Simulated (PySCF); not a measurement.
Someone meant to run PBE/6-31G* in PySCF on C$_{3}$H$_{6}$O, triplet, at a GFN2-xTB geometry (a higher spin typed on purpose: for a closed-shell molecule this is an excited state).

The PySCF input:
```python
from pyscf import gto, scf, dft

mol = gto.Mole()
mol.atom = '''
    C    -1.229112    0.013859   -0.690813
    C    -0.029659    0.219690    0.245994
    C     1.276603    0.207442   -0.561590
    O    -0.040028   -0.398005    1.372394
    H    -1.204777   -0.972836   -1.163936
    H    -1.210116    0.784202   -1.456518
    H    -2.130307    0.098301   -0.089794
    H     2.087984    0.424192    0.127749
    H     1.452220   -0.767566   -1.026911
    H     1.218224    0.971807   -1.331286
'''
mol.basis = '6-31g*'
mol.charge = 0
mol.spin = 2
mol.verbose = 4
mol.build()

mf = dft.UKS(mol)
mf.xc = 'pbe,lyp'
mf.kernel()
```

It wrote (shortened):

```
PySCF version 2.14.0

[INPUT] verbose = 4
[INPUT] num. atoms = 10
[INPUT] num. electrons = 32
[INPUT] charge = 0
[INPUT] spin (= nelec alpha-beta = 2S) = 2
[INPUT] symmetry False subgroup None
[INPUT] Mole.unit = angstrom
[INPUT] Symbol           X                Y                Z      unit          X                Y                Z       unit  Magmom
[INPUT]  1 C     -1.229112000000   0.013859000000  -0.690813000000 AA   -2.322685056416   0.026189714360  -1.305447373289 Bohr   0.0
[INPUT]  2 C     -0.029659000000   0.219690000000   0.245994000000 AA   -0.056047387128   0.415153932306   0.464861288286 Bohr   0.0
[INPUT]  3 C      1.276603000000   0.207442000000  -0.561590000000 AA    2.412430039798   0.392008566732  -1.061251294294 Bohr   0.0
[INPUT]  4 O     -0.040028000000  -0.398005000000   1.372394000000 AA   -0.075641957314  -0.752120446208   2.593448794996 Bohr   0.0
[INPUT]  5 H     -1.204777000000  -0.972836000000  -1.163936000000 AA   -2.276698571175  -1.838393604117  -2.199520266522 Bohr   0.0
[INPUT]  6 H     -1.210116000000   0.784202000000  -1.456518000000 AA   -2.286787818954   1.481927006336  -2.752420115499 Bohr   0.0
[INPUT]  7 H     -2.130307000000   0.098301000000  -0.089794000000 AA   -4.025696791244   0.185761967771  -0.169686067629 Bohr   0.0
[INPUT]  8 H      2.087984000000   0.424192000000   0.127749000000 AA    3.945717912474   0.801606704232   0.241410622687 Bohr   0.0
[INPUT]  9 H      1.452220000000  -0.767566000000  -1.026911000000 AA    2.744298072616  -1.450489522528  -1.940580544303 Bohr   0.0
[INPUT] 10 H      1.218224000000   0.971807000000  -1.331286000000 AA    2.302109718372   1.836449075935  -2.515765933468 Bohr   0.0

nuclear repulsion = 117.990570707959
number of shells = 36
number of NR pGTOs = 132
number of NR cGTOs = 68
basis = 6-31g*
ecp = {}

******** <class 'pyscf.dft.uks.UKS'> ********
method = UKS
initial guess = minao
damping factor = 0
level_shift factor = 0
DIIS = <class 'pyscf.scf.diis.CDIIS'>
diis_start_cycle = 1
diis_space = 8
diis_damp = 0
SCF conv_tol = 1e-09
SCF conv_tol_grad = None
SCF max_cycles = 50
direct_scf = True
direct_scf_tol = 1e-13
number electrons alpha = 17  beta = 15
XC library pyscf.dft.libxc version 7.1.2
    S. Lehtola, C. Steigemann, M. J. T. Oliveira, and M. A. L. Marques,  SoftwareX 7, 1–5 (2018)
XC functionals = pbe,lyp
    J. P. Perdew, K. Burke, and M. Ernzerhof,  Phys. Rev. Lett. 77, 3865 (1996)
    J. P. Perdew, K. Burke, and M. Ernzerhof,  Phys. Rev. Lett. 78, 1396 (1997)
    C. Lee, W. Yang, and R. G. Parr,  Phys. Rev. B 37, 785 (1988)
    B. Miehlich, A. Savin, H. Stoll, and H. Preuss,  Chem. Phys. Lett. 157, 200 (1989)
radial grids:
    Treutler-Ahlrichs [JCP 102, 346 (1995); DOI:10.1063/1.469408] (M4) radial grids

becke partition: Becke, JCP 88, 2547 (1988); DOI:10.1063/1.454033
pruning grids: <function nwchem_prune>
grids dens level: 3
symmetrized grids: False
atomic radii adjust function: <function treutler_atomic_radii_adjust>
small_rho_cutoff = 0
Set gradient conv threshold to 3.16228e-05
tot grids = 115288
init E= -192.958951574047

cycle= 1 E= -192.693104097608  delta_E= 0.266  |g|= 0.451  |ddm|= 2.09

cycle= 2 E= -192.326293851368  delta_E= 0.367  |g|= 1.01  |ddm|= 1.99

cycle= 3 E= -192.766095145525  delta_E= -0.44  |g|= 0.226  |ddm|= 1.68

cycle= 4 E= -192.789411105299  delta_E= -0.0233  |g|= 0.085  |ddm|= 0.269

cycle= 5 E= -192.792657850783  delta_E= -0.00325  |g|= 0.0166  |ddm|= 0.0731

cycle= 6 E= -192.792769691218  delta_E= -0.000112  |g|= 0.00734  |ddm|= 0.0263

cycle= 7 E= -192.792797231052  delta_E= -2.75e-05  |g|= 0.00147  |ddm|= 0.0124

cycle= 8 E= -192.792798264229  delta_E= -1.03e-06  |g|= 0.000275  |ddm|= 0.00246

cycle= 9 E= -192.792798308882  delta_E= -4.47e-08  |g|= 3.79e-05  |ddm|= 0.000515

cycle= 10 E= -192.792798309887  delta_E= -1.01e-09  |g|= 1.05e-05  |ddm|= 7.74e-05

cycle= 11 E= -192.792798309959  delta_E= -7.16e-11  |g|= 5.57e-06  |ddm|= 2.51e-05

Extra cycle  E= -192.792798309892  delta_E= 6.68e-11  |g|= 1.37e-05  |ddm|= 1.94e-05
converged SCF energy = -192.792798309892  <S^2> = 2.0027264  2S+1 = 3.0018171
```

### Question
Why isn't this the intended calculation, and what should change?

### Answer
The correlation part of another functional was typed. The run ends without an error, but with the wrong result: -192.79280 Eh against -192.77918 Eh for the correct input (-8.55 kcal/mol). Signs: functional in use pbe,lyp in place of pbe. Mend: 'pbe'.
```diff
 mf = dft.UKS(mol)
-mf.xc = 'pbe,lyp'
+mf.xc = 'pbe'
 mf.kernel()
```
